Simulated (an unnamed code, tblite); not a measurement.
Forces on TiCp2(CO3) (C₁₁H₁₀O₃Ti) at its r2SCAN-D4/def2-SVP geometry. Total charge 0; singlet.

The xTB rows come from tblite. Single mean-field runs in def2-TZVP are fitted with def2-universal-jkfit.

GFN2-xTB (tblite), largest force 1.61 eV/Å:

```xyz
25
positions Å, forces eV/Å
Ti    0.185   -0.097    0.178    1.100   -0.561    1.040
C    -2.131    0.538   -0.008    0.447   -0.176    0.018
C    -1.629    1.073    1.204    0.408   -0.175   -0.203
C    -1.289   -0.014    2.057    0.276    0.133   -0.313
C    -1.552   -1.215    1.362    0.325    0.114   -0.379
C    -2.054   -0.878    0.073    0.439    0.178    0.017
H    -2.484    1.113   -0.864   -0.179   -0.153    0.335
H    -1.509    2.132    1.442   -0.251   -0.202    0.062
H    -0.829    0.071    3.040   -0.341   -0.020   -0.071
H    -1.332   -2.220    1.719   -0.300    0.144    0.042
H    -2.341   -1.584   -0.708   -0.177    0.110    0.267
C    -0.039    0.196   -2.176    0.042    0.077    0.497
C     1.056   -0.680   -1.974   -0.231   -0.008    0.448
C     2.075    0.038   -1.297   -0.244   -0.096    0.239
C     1.611    1.355   -1.071   -0.354   -0.170    0.346
C     0.299    1.457   -1.605   -0.052   -0.395    0.275
H    -0.978   -0.056   -2.668    0.329    0.127   -0.145
H     1.095   -1.738   -2.236    0.089    0.250   -0.198
H     3.015   -0.379   -0.936   -0.097    0.168   -0.317
H     2.142    2.127   -0.513    0.014   -0.024   -0.330
H    -0.331    2.346   -1.587    0.259   -0.084   -0.235
O     1.414    0.351    1.602   -0.395   -0.801   -0.666
C     1.818   -0.929    1.702   -0.492    0.255   -0.470
O     2.645   -1.348    2.470   -0.436    0.218   -0.395
O     1.143   -1.659    0.795   -0.179    1.092    0.138
```

PBE-D4/def2-TZVP (unnamed code), largest force 0.75 eV/Å:

```
Ti -0.250 0.124 -0.226
C -0.095 0.078 -0.097
C -0.072 0.132 0.066
C -0.008 0.027 0.169
C -0.022 -0.145 0.058
C -0.125 -0.084 -0.070
H 0.059 -0.074 0.103
H -0.013 -0.129 -0.041
H -0.062 -0.019 -0.113
H -0.036 0.119 -0.036
H 0.046 0.094 0.093
C -0.109 -0.018 -0.127
C 0.041 -0.113 -0.105
C 0.183 -0.034 -0.049
C 0.095 0.116 0.014
C -0.063 0.148 -0.073
H 0.109 0.034 0.065
H -0.013 0.125 0.025
H -0.117 0.051 -0.039
H -0.064 -0.087 -0.070
H 0.070 -0.109 0.001
O 0.147 0.515 0.299
C -0.212 0.102 -0.183
O 0.518 -0.260 0.476
O -0.008 -0.593 -0.140
```

r2SCANh-D4/def2-TZVP (unnamed code), largest force 0.47 eV/Å:

```
Ti -0.051 0.029 -0.049
C -0.002 -0.029 0.051
C -0.031 -0.042 -0.025
C -0.031 -0.057 -0.023
C 0.006 0.059 0.030
C -0.028 0.048 0.027
H 0.172 -0.238 0.342
H -0.046 -0.427 -0.107
H -0.179 -0.045 -0.402
H -0.088 0.411 -0.142
H 0.126 0.293 0.313
C 0.047 0.014 -0.010
C 0.002 0.053 0.007
C -0.010 0.040 -0.029
C -0.005 -0.055 -0.028
C 0.030 -0.014 -0.043
H 0.371 0.103 0.212
H -0.025 0.424 0.104
H -0.391 0.164 -0.124
H -0.219 -0.311 -0.223
H 0.248 -0.362 0.000
O 0.180 -0.215 0.118
C 0.054 -0.032 0.063
O -0.318 0.164 -0.299
O 0.191 0.026 0.238
```

Wall-clock times with 25 atoms in the input: PBE-D4/def2-TZVP single point in the unnamed code, 6.5 s on one NVIDIA H100 GPU, with 2 threads; r2SCANh-D4/def2-TZVP single point in the unnamed code, 9.5 s on one NVIDIA H100 GPU, with 2 threads. They ran on 2 threads of AMD EPYC 7R13, plus one NVIDIA H100 GPU. Each time covers all that its run computed. The hosts and some GPUs were shared, so the times are rough. The unnamed code was a development build.
